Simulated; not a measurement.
Question: Valence configurations of U I (all share [Rn]). Method: Dirac Kohn-Sham, PBEsol, spin-unpolarised, spherical densities, finite nucleus; open shells fill j = l - 1/2 first; Fermi nuclear charge, rms radius 5.8571 fm; computed with a radial shooting solver on a logarithmic mesh with Libxc functionals. Order these by energy: 5f3 6d1 7s1 7p1; 5f3 6d1 7s2; 5f3 6d1 7p2; 5f3 7s2 7p1; 5f2 6d1 7s2 7p1; 5f3.5 6d1 7s1.5; 5f3 6d2 7p1; 5f3 6d2 7s1; 5f3 6d1 7s1.5 7p0.5; 5f4 7s2.

Answer: From the lowest, in eV above it: 5f3 6d1 7s2 0.000; 5f4 7s2 0.074; 5f3.5 6d1 7s1.5 0.755; 5f3 6d1 7s1.5 7p0.5 1.336; 5f3 7s2 7p1 1.339; 5f3 6d2 7s1 1.741; 5f3 6d1 7s1 7p1 2.695; 5f2 6d1 7s2 7p1 3.964; 5f3 6d2 7p1 4.269; 5f3 6d1 7p2 5.480. NIST lists [Rn] 5f3 6d1 7s2 as the ground configuration; this level of theory agrees among the configurations tried. The energies are those of spherical spin-averaged densities, not of single terms.

Cost: 10 timed runs behind this took 0.26 to 0.29 s of wall time each (median 0.28 s), on one thread (processor not recorded).
